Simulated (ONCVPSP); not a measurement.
## Building the ONCV potential for Co (PBE, scalar-relativistic).

The input file (ONCVPSP 4.0.1):

```
# ATOM AND REFERENCE CONFIGURATION
# atsym  z   nc   nv     iexc    psfile
  Co 27.00    5    2        4      upf
#
#   n    l    f
    1    0    2.00
    2    0    2.00
    2    1    6.00
    3    0    2.00
    3    1    6.00
    3    2    7.00
    4    0    2.00
#
# PSEUDOPOTENTIAL AND OPTIMIZATION
# lmax
    2
#
#   l,   rc,      ep,       ncon, nbas, qcut
    0    2.50    0.00    4    7    3.20
    1    2.55    0.19    4    9    3.70
    2    1.25    0.00    4    9    9.80
#
# LOCAL POTENTIAL
# lloc, lpopt,  rc(5),   dvloc0
    4    5    1.10    0.00
#
# VANDERBILT-KLEINMAN-BYLANDER PROJECTORs
# l, nproj, debl
    0    2    0.50
    1    2    0.50
    2    3    1.40
#
# MODEL CORE CHARGE
# icmod, fcfact, rcfact
    0    0.00    0.00
#
# LOG DERIVATIVE ANALYSIS
# epsh1, epsh2, depsh
   -2.00    5.00    0.02
#
# OUTPUT GRID
# rlmax, drl
    6.00    0.01
#
# TEST CONFIGURATIONS
# ncnf
    4
# nvcnf
#   n    l    f
    2
    3    2    7.00
    4    0    1.00
#
    2
    3    2    7.00
    4    0    0.00
#
    2
    3    2    6.00
    4    0    0.00
#
    2
    3    2    8.00
    4    0    1.00
#
```

Command:

```bash
oncvpsp.x < Co.dat > Co.out
```

Output (shortened: citation, most of the input echo, consistency checks and plot data are left out):

```
ONCVPSP  (Optimized Norm-Conservinng Vanderbilt PSeudopotential)
scalar-relativistic version 4.0.1

#   n    l    f        energy (Ha)
    1    0    2.00    -2.7904129E+02
    2    0    2.00    -3.3037771E+01
    2    1    6.00    -2.8294827E+01
    3    0    2.00    -3.7633027E+00
    3    1    6.00    -2.4121014E+00
    3    2    7.00    -3.0149814E-01
    4    0    2.00    -2.0102196E-01

Reference configufation results
  iterations    28
  all-electron total energy (Ha)   -1.39314596D+03

Begin loop to  construct optimized pseudo wave functions
and semi-local pseudopoentials for all angular momenta

   Wellstate for l =  0  n =  5
     eigenvalue =   0.2990
     asymptotic potential =   0.7990
     half-point radius =  6.2751

Calculating optimized projector #   1

 for l=   0

    Fraction of norm inside rc  0.420765
    Optimizing pswf for qcut=   3.20 a_B^-1,  ecut=   5.10 Ha
    Residual kinetic energy error=  2.61D-04 Ha

    Energy error per electron        Cutoff
         Ha          eV             Ha
         0.01000     0.27211        2.51
         0.00100     0.02721        4.19
         0.00010     0.00272        8.77
         0.00001     0.00027       18.40

Calculating optimized projector #   2

 for l=   0

    Fraction of norm inside rc  0.197480
    Optimizing pswf for qcut=   3.20 a_B^-1,  ecut=   5.10 Ha
    Residual kinetic energy error=  3.79D-04 Ha

    Energy error per electron        Cutoff
         Ha          eV             Ha
         0.01000     0.27211        2.88
         0.00100     0.02721        4.54
         0.00010     0.00272        7.90
         0.00001     0.00027       16.32

WARNING wellstate: moderately localized bound state found for n= 4 l=  1
WARNING scattering state with energy  0.05000000
WARNING will be used for the first projector

   Wellstate for l =  1  n =  4
     eigenvalue =   0.0500
     asymptotic potential =   0.5500
     half-point radius =  4.4065

   Wellstate for l =  1  n =  5
     eigenvalue =   0.5500
     asymptotic potential =   1.0500
     half-point radius =  5.6319

Calculating optimized projector #   1

 for l=   1

    Fraction of norm inside rc  0.381250
    Optimizing pswf for qcut=   3.71 a_B^-1,  ecut=   6.87 Ha
    Residual kinetic energy error=  2.57D-05 Ha

    Energy error per electron        Cutoff
         Ha          eV             Ha
         0.01000     0.27211        1.10
         0.00100     0.02721        3.61
         0.00010     0.00272        5.78
         0.00001     0.00027       11.03

Calculating optimized projector #   2

 for l=   1

    Fraction of norm inside rc  0.256547
    Optimizing pswf for qcut=   3.71 a_B^-1,  ecut=   6.87 Ha
    Residual kinetic energy error=  4.69D-05 Ha

    Energy error per electron        Cutoff
         Ha          eV             Ha
         0.01000     0.27211        1.75
         0.00100     0.02721        4.43
         0.00010     0.00272        6.40
         0.00001     0.00027       24.42

   Wellstate for l =  2  n =  4
     eigenvalue =   1.0985
     asymptotic potential =   1.5985
     half-point radius =  2.8010

   Wellstate for l =  2  n =  5
     eigenvalue =   2.4985
     asymptotic potential =   2.9985
     half-point radius =  3.1412

Calculating optimized projector #   1

 for l=   2

    Fraction of norm inside rc  0.708624
    Optimizing pswf for qcut=   9.81 a_B^-1,  ecut=  48.13 Ha
    Residual kinetic energy error=  1.15D-03 Ha

    Energy error per electron        Cutoff
         Ha          eV             Ha
         0.01000     0.27211       40.81
         0.00100     0.02721       49.45
         0.00010     0.00272      184.17
         0.00001     0.00027      234.11

Calculating optimized projector #   2

 for l=   2

    Fraction of norm inside rc  0.121601
    Optimizing pswf for qcut=   9.81 a_B^-1,  ecut=  48.13 Ha
    Residual kinetic energy error=  9.94D-04 Ha

    Energy error per electron        Cutoff
         Ha          eV             Ha
         0.01000     0.27211       39.92
         0.00100     0.02721       48.24
         0.00010     0.00272       92.51
         0.00001     0.00027      198.22

Calculating optimized projector #   3

 for l=   2

    Fraction of norm inside rc  0.074292
    Optimizing pswf for qcut=   9.81 a_B^-1,  ecut=  48.13 Ha
    Residual kinetic energy error=  2.00D-03 Ha

    Energy error per electron        Cutoff
         Ha          eV             Ha
         0.01000     0.27211       41.82
         0.00100     0.02721       50.90
         0.00010     0.00272       99.70
         0.00001     0.00027      273.06

Construct Vanderbilt / Kleinmman-Bylander projectors

B matrix Hermiticity error, ll=   0
   1   2    1.5744E-05

  Orthonormal projector coefficients  6.1812E+00  4.5765E-01

B matrix Hermiticity error, ll=   1
   1   2    1.7341E-05

  Orthonormal projector coefficients  3.6513E+00  2.4121E-01

B matrix Hermiticity error, ll=   2
   1   2    1.7605E-04
   1   3   -2.7480E-04
   2   3    7.9747E-05

  Orthonormal projector coefficients -6.9032E+01 -9.6450E+00 -3.6886E+00

Pseudoatom total energy  -27.968942

Diagnostic tests using Vanderbilt-Kleinman-Bylander pseudopotentials
  1 or more projectors used as specified by nproj input data

   l    rcore       rmatch      e in        delta e   norm test  slope test

   0   2.5039068   2.5799308  -0.2010220  -0.0000005   1.0000188   1.0000280
   0   2.5039068   2.5799308   0.2989780   0.0000003   1.0000660   1.0000660

   1   2.5645436   2.6424087   0.0500000   0.0000007   1.0000385   1.0000385
   1   2.5645436   2.6424087   0.5500000   0.0000012   1.0000739   1.0000739

   2   1.2509859   1.2889685  -0.3014981  -0.0000069   1.0001215   1.0001263
   2   1.2509859   1.2889685   1.0985019   0.0000012   1.0002691   1.0002691
   2   1.2509859   1.2889685   2.4985019   0.0000481   1.0003084   1.0003084

 Testing for bound ghosts
   n   l    E NL Schr. Eq   E Basis Diag.   E Cutoff

       0                       -1.782503     29.81  WARNING - GHOST(-)
   1   0       -0.201022       -0.198773     29.81

   2   1       -0.046914       -0.030469     59.81

   3   2       -0.301505       -0.294706    354.12

 Testing for highly-localized positive-energy ghosts
       l    <radius>/rc     E Basis Diag.   E Cutoff

       1        0.480823        1.969732     59.81  WARNING - GHOST(+)

       2        0.870870      134.875318    354.12  WARNING - GHOST(+)

Test configuration 0

   n   l     f        eae           eps        diff
   1   0  2.0000 -279.04129361
   2   0  2.0000  -33.03777093
   2   1  6.0000  -28.29482653
   3   0  2.0000   -3.76330270
   3   1  6.0000   -2.41210144
   3   2  7.0000   -0.30149814   -0.30150502   -6.87D-06
   4   0  2.0000   -0.20102196   -0.20102249   -5.27D-07

    Total energies and differences
      AE_ref= -1.39314596D+03  AE_tst= -1.39314596D+03  dif=  0.00D+00
      PS_ref= -2.79689417D+01  PS_tst= -2.79689417D+01  dif=  8.88D-14
      PSP excitation error= -8.88D-14

Test configuration 1

   n   l     f        eae           eps        diff
   1   0  2.0000 -279.36759378
   2   0  2.0000  -33.35691557
   2   1  6.0000  -28.61456758
   3   0  2.0000   -4.08745788
   3   1  6.0000   -2.73676600
   3   2  7.0000   -0.62324404   -0.62145888    1.79D-03
   4   0  1.0000   -0.46903058   -0.46840437    6.26D-04

    Total energies and differences
      AE_ref= -1.39314596D+03  AE_tst= -1.39281409D+03  dif=  3.32D-01
      PS_ref= -2.79689417D+01  PS_tst= -2.76372144D+01  dif=  3.32D-01
      PSP excitation error=  1.40D-04

Test configuration 2

   n   l     f        eae           eps        diff
   1   0  2.0000 -279.74961545
   2   0  2.0000  -33.72818336
   2   1  6.0000  -28.98672406
   3   0  2.0000   -4.46431717
   3   1  6.0000   -3.11384592
   3   2  7.0000   -0.99457889   -0.98821963    6.36D-03

    Total energies and differences
      AE_ref= -1.39314596D+03  AE_tst= -1.39219723D+03  dif=  9.49D-01
      PS_ref= -2.79689417D+01  PS_tst= -2.70225834D+01  dif=  9.46D-01
      PSP excitation error=  2.37D-03

Test configuration 3

   n   l     f        eae           eps        diff
   1   0  2.0000 -280.48161099
   2   0  2.0000  -34.48219464
   2   1  6.0000  -29.73874515
   3   0  2.0000   -5.17238321
   3   1  6.0000   -3.81319088
   3   2  6.0000   -1.65982375   -1.66030924   -4.85D-04

    Total energies and differences
      AE_ref= -1.39314596D+03  AE_tst= -1.39087905D+03  dif=  2.27D+00
      PS_ref= -2.79689417D+01  PS_tst= -2.57080196D+01  dif=  2.26D+00
      PSP excitation error=  5.99D-03

Test configuration 4

   n   l     f        eae           eps        diff
   1   0  2.0000 -278.86800243
   2   0  2.0000  -32.84299749
   2   1  6.0000  -28.10213382
   3   0  2.0000   -3.58694669
   3   1  6.0000   -2.24073493
   3   2  8.0000   -0.15572930   -0.15350325    2.23D-03
   4   0  1.0000   -0.16077066   -0.16217648   -1.41D-03

    Total energies and differences
      AE_ref= -1.39314596D+03  AE_tst= -1.39319020D+03  dif= -4.42D-02
      PS_ref= -2.79689417D+01  PS_tst= -2.80108055D+01  dif= -4.19D-02
      PSP excitation error= -2.38D-03
```

Note: ghosts flagged at negative energy: s at -48.5 eV; GHOST(+) flagged for p at 53.6 eV. A true bound ghost makes a file unfit for plane-wave use.

The run took about 3.2 s on one core of a shared server CPU.
